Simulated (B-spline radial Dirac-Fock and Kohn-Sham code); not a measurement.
# Core and valence levels of At⁵⁷⁺

System: At⁵⁷⁺ in the configuration [Ar] 3d10; nuclear rms radius 5.5391 fm (A = 210).

The computed values come from a radial B-spline solver: ΔSCF Dirac-Fock with Breit, self-energy and vacuum polarisation, finite nucleus, configuration average. Correlation and solid-state effects are left out. Energies are counted from the vacuum level.

All terms are in eV, carry their sign (relaxation lowers the binding energy) and add up to the binding energy; ⟨r⟩ is the mean radius of the orbital in the initial state.

```csv
subshell,−ε (Koopmans),relaxation,Breit,self-energy,vacuum polarisation,binding energy,⟨r⟩ (bohr)
K (1s),99800.5,-54.86,-362.96,-249.90,55.94,99188.7,0.015
L1 (2s),20957.7,-19.60,-44.38,-39.16,8.33,20862.9,0.063
L2 (2p1/2),20270.3,-24.05,-72.91,-2.27,0.73,20171.9,0.052
L3 (2p3/2),17651.3,-20.05,-41.55,-3.60,-0.23,17585.8,0.061
M1 (3s),7511.5,-2.97,-9.89,-9.66,2.02,7491.0,0.162
M2 (3p1/2),7210.8,-3.67,-16.02,-0.90,0.21,7190.4,0.152
M3 (3p3/2),6584.0,-2.82,-8.88,-1.10,-0.06,6571.1,0.168
M4 (3d3/2),6117.6,-4.24,-7.75,0.46,-0.07,6106.0,0.145
M5 (3d5/2),5984.9,-3.81,-5.39,0.12,-0.06,5975.7,0.150
```

For the deepest level, K (1s), the Breit terms make up -0.366 % of the binding energy, QED -0.196 % and orbital relaxation -0.055 %.

Spin-orbit splittings: 2p 2586.0 eV, 3p 619.3 eV, 3d 130.3 eV.

Going to the tabulated ground configuration of the next ion removes an electron from M5 (3d5/2), computed at 5975.7 eV. NIST lists 5976 ± 6 eV as the ionisation energy of this species (theoretical), +0.28 eV from the computed value, within the stated uncertainty.
